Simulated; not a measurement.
# Ligand exchange: C5H12 + GeCl4 → C4H9Cl + Ge(CH3)Cl3

Species: C5H12 (isopentane) `CCC(C)C`, singlet; GeCl4 `[Cl][Ge]([Cl])([Cl])[Cl]`, singlet; C4H9Cl (2-chlorobutane) `CCC(C)Cl`, singlet; Ge(CH3)Cl3 (trichloro(methyl)germane), singlet. The partners trade CH3 for Cl: C–CH3 and Ge–Cl bonds give way to C–Cl and Ge–CH3.

Shapes, held fixed at every level: PBE0-D4/def2-TZVP. Flexible molecules stand in one conformer, not always the lowest. Programs: an electronic-structure code. Electronic energies: no zero-point or thermal term.

```tsv
level	kind	ΔE (kJ/mol)	less CCSD(T)/def2-TZVPP
HF/def2-TZVPP	Hartree–Fock	+61.4	+5.4
r2SCAN-D4/def2-TZVPP	meta-GGA	+55.2	-0.8
wB97M-V/def2-TZVPP	range-separated hybrid	+56.1	+0.1
B2PLYP/def2-TZVPP	double hybrid	+55.2	-0.8
MP2/def2-TZVPP	perturbation theory	+56.6	+0.6
CCSD(T)/def2-SVP	coupled cluster or CI	+72.2	+16.2
CCSD/def2-TZVPP	coupled cluster or CI	+57.2	+1.2
CCSD(T)/def2-TZVPP	coupled cluster or CI	+56.0	0.0
```

The highest level, CCSD(T)/def2-TZVPP, gives ΔE = +56.0 kJ/mol; the levels span +55.2 to +72.2. The column of differences is taken from that level and isn't an error. No measured value is set beside it here. Relativity is left out for Ge. Outer-core shells of Ge are correlated, in sets that cover them unevenly.

Timing: 23 timed runs behind this (inputs of 5 to 17 atoms) needed 2 s to 4.3 min of wall time each (median 16 s), on 2 to 4 threads of various AMD EPYC, Arm Neoverse and Intel Xeon processors, plus one NVIDIA H100 GPU for 5 of the runs. The hosts and some GPUs were shared, so the times are rough. The program was a development build.
